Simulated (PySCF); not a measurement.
H6BP, charge +1, doublet, geometry from GFN2-xTB (a state made from the parent by changing its charge; the spin is typed, not shown lowest); HF/def2-SV(P) in PySCF.

Input for PySCF:
```python
from pyscf import gto, scf

mol = gto.M(
    atom='''
B     0.452468    1.031752    0.709243
H     1.556634    1.120764    1.166773
H     0.547867    1.946340   -0.053854
H    -0.125136    0.998201    1.754775
P    -0.199921   -0.436466   -0.303201
H     0.470160   -0.696380   -1.479839
H    -1.504052   -0.327519   -0.731364
H    -0.208990   -1.653179    0.345310
''',
    basis='def2-sv(p)',
    charge=1,
    spin=1,
    verbose=4,
)

mf = scf.UHF(mol)
mf.kernel()
mf.analyze()
```

Task: Predict the main parts of the log of this PySCF run.

Result: 
```
PySCF version 2.14.0

[INPUT] verbose = 4
[INPUT] num. atoms = 8
[INPUT] num. electrons = 25
[INPUT] charge = 1
[INPUT] spin (= nelec alpha-beta = 2S) = 1
[INPUT] symmetry False subgroup None
[INPUT] Mole.unit = angstrom
[INPUT] Symbol           X                Y                Z      unit          X                Y                Z       unit  Magmom
[...]
nuclear repulsion = 59.8538015342896
number of shells = 26
number of NR pGTOs = 84
number of NR cGTOs = 44
basis = def2-sv(p)
ecp = {}

******** <class 'pyscf.scf.uhf.UHF'> ********
method = UHF
initial guess = minao
damping factor = 0
level_shift factor = 0
DIIS = <class 'pyscf.scf.diis.CDIIS'>
diis_start_cycle = 1
diis_space = 8
diis_damp = 0
SCF conv_tol = 1e-09
SCF conv_tol_grad = None
SCF max_cycles = 50
direct_scf = True
direct_scf_tol = 1e-13
number electrons alpha = 13  beta = 12
Set gradient conv threshold to 3.16228e-05
init E= -368.739576464883

cycle= 1 E= -368.311357138207  delta_E= 0.428  |g|= 0.261  |ddm|= 1.55
cycle= 2 E= -368.377014790217  delta_E= -0.0657  |g|= 0.0781  |ddm|= 0.428
cycle= 3 E= -368.383407054333  delta_E= -0.00639  |g|= 0.0292  |ddm|= 0.137
cycle= 4 E= -368.385137907853  delta_E= -0.00173  |g|= 0.0133  |ddm|= 0.0558
cycle= 5 E= -368.385781879916  delta_E= -0.000644  |g|= 0.0085  |ddm|= 0.0356
cycle= 6 E= -368.386211968806  delta_E= -0.00043  |g|= 0.00518  |ddm|= 0.0355
cycle= 7 E= -368.38642043453  delta_E= -0.000208  |g|= 0.00246  |ddm|= 0.0307
cycle= 8 E= -368.386462085311  delta_E= -4.17e-05  |g|= 0.000965  |ddm|= 0.0157
cycle= 9 E= -368.386466322402  delta_E= -4.24e-06  |g|= 0.000291  |ddm|= 0.00553
cycle= 10 E= -368.386466579083  delta_E= -2.57e-07  |g|= 0.000103  |ddm|= 0.00127
cycle= 11 E= -368.386466604819  delta_E= -2.57e-08  |g|= 3.88e-05  |ddm|= 0.000354
cycle= 12 E= -368.386466608757  delta_E= -3.94e-09  |g|= 1.27e-05  |ddm|= 0.000158
cycle= 13 E= -368.38646660915  delta_E= -3.93e-10  |g|= 5.21e-06  |ddm|= 4.29e-05
Extra cycle  E= -368.386466609191  delta_E= -4.13e-11  |g|= 3.27e-06  |ddm|= 8.68e-06
converged SCF energy = -368.386466609191  <S^2> = 0.76822796  2S+1 = 2.0181456
**** SCF Summaries ****
Total Energy =                        -368.386466609191302
Nuclear Repulsion Energy =              59.853801534289595
One-electron Energy =                 -619.812646081171920
Two-electron Energy =                  191.572377937691044
Two-electron Coulomb Energy =          219.964230126111261
DFT Exchange-Correlation Energy =      -28.391852188420216
[...]
spin_pop of  0 B 3py       0.00177
spin_pop of  0 B 3pz       0.00302
spin_pop of  0 B 3dxy     -0.00101
spin_pop of  0 B 3dyz      0.00119
spin_pop of  0 B 3dz^2     0.00027
spin_pop of  0 B 3dxz      0.00139
spin_pop of  0 B 3dx2-y2    0.00168
spin_pop of  1 H 1s        0.34189
spin_pop of  1 H 2s        0.00534
spin_pop of  2 H 1s        0.12672
spin_pop of  2 H 2s        0.00132
spin_pop of  3 H 1s        0.12672
spin_pop of  3 H 2s        0.00132
spin_pop of  4 P 1s       -0.00000
spin_pop of  4 P 2s       -0.00003
spin_pop of  4 P 3s       -0.00015
spin_pop of  4 P 4s        0.00008
spin_pop of  4 P 2px       0.00000
spin_pop of  4 P 2py      -0.00000
spin_pop of  4 P 2pz      -0.00000
spin_pop of  4 P 3px       0.00636
spin_pop of  4 P 3py      -0.00984
spin_pop of  4 P 3pz      -0.00136
spin_pop of  4 P 4px       0.00011
spin_pop of  4 P 4py       0.00030
spin_pop of  4 P 4pz       0.00007
spin_pop of  4 P 3dxy      0.00072
spin_pop of  4 P 3dyz     -0.00028
spin_pop of  4 P 3dz^2    -0.00026
spin_pop of  4 P 3dxz      0.00105
spin_pop of  4 P 3dx2-y2   -0.00005
spin_pop of  5 H 1s        0.01028
spin_pop of  5 H 2s        0.00001
spin_pop of  6 H 1s        0.00075
spin_pop of  6 H 2s        0.00024
spin_pop of  7 H 1s        0.01028
spin_pop of  7 H 2s        0.00001
 ** Mulliken Spin Density (per atom)  **
spin density of  0 B =      0.37839
spin density of  1 H =      0.34724
spin density of  2 H =      0.12805
spin density of  3 H =      0.12805
spin density of  4 P =     -0.00328
spin density of  5 H =      0.01029
spin density of  6 H =      0.00099
spin density of  7 H =      0.01029
 ** Mulliken pop alpha/beta on meta-lowdin orthogonal AOs **
 ** Mulliken pop       alpha | beta **
In total            13.00000 | 12.00000
 ** Mulliken atomic charges   ( Nelec_alpha | Nelec_beta ) **
charge of  0B =     -0.29106  (     2.83473      2.45634 )
charge of  1H =      0.24380  (     0.55172      0.20448 )
charge of  2H =      0.11975  (     0.50415      0.37610 )
charge of  3H =      0.11975  (     0.50415      0.37610 )
charge of  4P =      0.66858  (     7.16407      7.16735 )
charge of  5H =      0.04244  (     0.48392      0.47364 )
charge of  6H =      0.05430  (     0.47334      0.47236 )
charge of  7H =      0.04244  (     0.48392      0.47364 )

WARN: System has nonzero charge 1; the dipole moment is origin-dependent.
Location of origin: [0. 0. 0.]

Dipole moment(X, Y, Z, Debye):  0.45881, -0.12016,  0.10773
```
